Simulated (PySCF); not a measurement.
Spectrum to structure. Level of theory: PySCF 2.14.0, density-fitted response routines, TDDFT PBE0/def2-SVPD, vertical, gas phase, core orbitals frozen in the response. Geometries: GFN2-xTB, one conformer each.

```tsv
state	E (eV)	f
S1	6.70	0.0001
S2	7.00	0.0022
S3	7.04	0.0015
S4	7.91	0.051
S5	8.01	0.030
S6	8.61	0.090
```

Triplets computed (Tamm–Dancoff): 5.41, 5.95 eV.

**Question.** Which structure fits?
A. `C=COC(=C)C(F)(F)F`
B. `FC(F)=C(F)[C@@H]1CCO1`
C. `O=C(F)[C@@]1(F)CC[C@H]1F`
D. `C=C=C(C)CC(F)(F)F`
E. `C#C[C@H](CC)C(F)(F)F`

**Answer.** E. Its S1, at 6.70 eV, is the highest among the candidates; the nearest of the others has S1 at 6.20 eV. S1 is HOMO→LUMO+1 (73%), HOMO-1→LUMO (9%). Löwdin shares by element: HOMO carbon 91% or more; LUMO carbon 41% or more, hydrogen 12% or more (atoms not listed hold the other 47%). At the same level the other candidates give, for their lowest levels:
- `FC(F)=C(F)[C@@H]1CCO1`: 6.20 eV (f 0.028); 6.50 eV (f 0.003); 6.78 eV (f 0.013); 6.96 eV (f 0.212); 7.23 eV (f 0.003); T1 4.23 eV; HOMO -7.41, LUMO -0.15 eV
- `O=C(F)[C@@]1(F)CC[C@H]1F`: 5.82 eV (f 0.003); 7.07 eV (f 0.050); 7.29 eV (f 0.002); 7.70 eV (f 0.012); 8.33 eV (f 0.006); T1 5.20 eV; HOMO -9.19, LUMO -1.26 eV
- `C=COC(=C)C(F)(F)F`: 5.75 eV (f 0.298); 6.61 eV (f 0.041); 6.81 eV (f 0.052); 7.43 eV (f 0.023); 7.52 eV (f 0.003); T1 3.90 eV; HOMO -7.28, LUMO -0.83 eV
- `C=C=C(C)CC(F)(F)F`: 5.73 eV (f 0.000); 6.33 eV (f 0.000); 6.82 eV (f 0.041); 7.18 eV (f 0.116); 7.43 eV (f 0.063); T1 4.49 eV; HOMO -7.43, LUMO 0.14 eV

Conformer computed: `[CH:1]#[C:2][C@H:3]([CH2:4][CH3:5])[C:6]([F:7])([F:8])[F:9]`: C2–C3–C4–C5 66°, C2–C3–C6–F7 63°.

Run times: 5 timed runs behind this (TDDFT PBE0/def2-SVPD; inputs of 14 to 16 atoms) took 49 s to 2 min of wall time each (median 87 s), on one thread of various Arm Neoverse and Intel Xeon processors (where recorded). Some hosts were shared with other jobs.
